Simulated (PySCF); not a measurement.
Telling isomers of C5H9NO2 apart by NMR

- GFN2-xTB structure
- PBE0/pcSseg-1 with gauge-including orbitals
- code: PySCF 2.14.0 with density-fitted response routines
- single conformer, in vacuum, rapidly exchanging positions averaged, no relativistic terms

Scale: ¹H (31.72 ppm) and ¹³C (186.93 ppm) against TMS (reference shieldings calculated alike). Where no couplings were computed, multiplicities follow the n + 1 count of equivalent neighbours, and m marks all less simple cases (inequivalent or close neighbours, rings, F or P nearby). Acid and N–H amide carbonyl carbons lie up to 10 ppm further downfield in solution (hydrogen bonding). Shifts are as computed. Against solution values, carbons near 30 ppm lie about +3 ppm off and those near 130 ppm about +5 ppm. Of 1211 compounds with measured shifts, 218 miss one by over three times the rms of a fit or turn the order of signals round; such compounds aren't used in these exercises. Groups on amide-type nitrogens are kept apart (slow C–N rotation). OH and NH positions are gas-phase values without hydrogen bonding to other molecules.

(1) Tabulate the signals of `CNC(=O)C1COC1`, `C=C(OCC)C(N)=O` and their relative energies.

(2) What is the quickest way to tell CNC(=O)C1COC1 from C=C(OCC)C(N)=O?

Results:

(1) 
```tsv
SMILES	carbon types	δC	δH	E rel. (kcal/mol)
CNC(=O)C1COC1	1×C 1×CH 2×CH2 1×CH3	172.7, 75.0, 41.2, 26.5	5.14 (m, 2H), 4.85 (m, 2H), 3.95 (br, 1H), 3.48 (m, 1H), 3.17 (d, 3H)	14.5
C=C(OCC)C(N)=O	2×C 2×CH2 1×CH3	162.9, 161.1, 95.7, 66.2, 17.4	6.17 (br, 1H), 5.80 (br s, 1H), 4.54 (br, 1H), 4.46 (br s, 1H), 3.81 (q, 2H), 1.47 (t, 3H)	0.0
```

Energies are electronic energies at PBE0/pcSseg-1 on these geometries, without zero-point or thermal terms, each for the one conformer computed, which needn't be the lowest.

(2) Count the carbon signals: 4 against 5. The first has an sp3 CH α to a carbonyl at 41.2 ppm, the second a β carbon of a C=C–C=O unit (CH2) at 95.7 ppm. Their most deshielded carbons lie at 172.7 and 162.9 ppm. In the proton spectra the most deshielded non-exchanging signals are 5.14 (m, 2H) and 5.80 (br s, 1H).

Timing: of two timed runs behind this (PBE0/pcSseg-1 NMR shielding; inputs of 17 atoms), the shorter took 24 s of wall time and the longer 25 s, on one thread of Arm Neoverse V2. The hosts were shared with other jobs, which can slow a run.
